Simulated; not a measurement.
Reactions of CH$_{6}$AlFSSi (`C[S][Al]([F])[SiH3]`).

Gas-phase electronic energies from the program, PBE0-D4/def2-TZVP geometries. CCSD(T)/CBS adds triple-zeta CCSD(T) − MP2 to the extrapolated MP2 energy (def2 sets, frozen cores). This one scheme is used for every species. Functionals use def2-TZVPP. For Br, Ga outer-core shells are correlated without core-valence functions, which leaves a few kJ/mol of doubt a bond. Scalar relativity is left out up to krypton. Each species was taken in one conformer, which may not be the lowest. Close contacts that the SMILES don't draw, and that count in the energies: Al···S 2.55 Å in `F[CH](S)[AlH][SiH3]`.

```json
{"reaction": "`C[S][Al]([F])[SiH3]` + `[OH][Ga]([Br])[Br]` → `[SiH3][O][Ga]([Br])[Br]` + `C[S][AlH][F]`", "PBE0-D4 (kcal/mol)": "-16.7", "r2SCAN-D4 (kcal/mol)": "-19.3"}
{"reaction": "`C[S][Al]([F])[SiH3]` + `OC(F)[SiH3]` → `FC([SiH3])O[SiH3]` + `C[S][AlH][F]`", "PBE0-D4 (kcal/mol)": "-12.9", "r2SCAN-D4 (kcal/mol)": "-15.9"}
{"reaction": "`C[S][Al]([F])[SiH3]` → `F[CH](S)[AlH][SiH3]`", "PBE0-D4 (kcal/mol)": "87.3", "r2SCAN-D4 (kcal/mol)": "88.5"}
{"reaction": "`C[S][Al]([F])[SiH3]` + `CN[SiH](C)S` → `C[SiH](S)N[SiH3]` + `C[S][Al]([CH3])[F]`", "PBE0-D4 (kcal/mol)": "-28.8", "r2SCAN-D4 (kcal/mol)": "-31.9"}
```

Question: Give the CCSD(T)/CBS values in the same order. (Estimate.)

Answer: the program gave: -21.3, -17.3, 92.2, -32.7 kcal/mol.

Largest T1 diagnostic: 0.013, for `F[CH](S)[AlH][SiH3]`.

Wall times of runs on species here (5 to 14 atoms): PBE0-D4/def2-TZVPP single point (10 runs), 1.4 to 12 s each on 2 to 4 threads, plus one NVIDIA H100 GPU for one of the runs; PBE0-D4/def2-TZVP vibrational analysis (7 runs), 65 s to 4.4 min each on 2 to 4 threads, plus one NVIDIA H100 GPU for one of the runs. They ran on various AMD EPYC and Arm Neoverse processors (where recorded). Some hosts and some GPUs were shared with other jobs. The program was a development build.
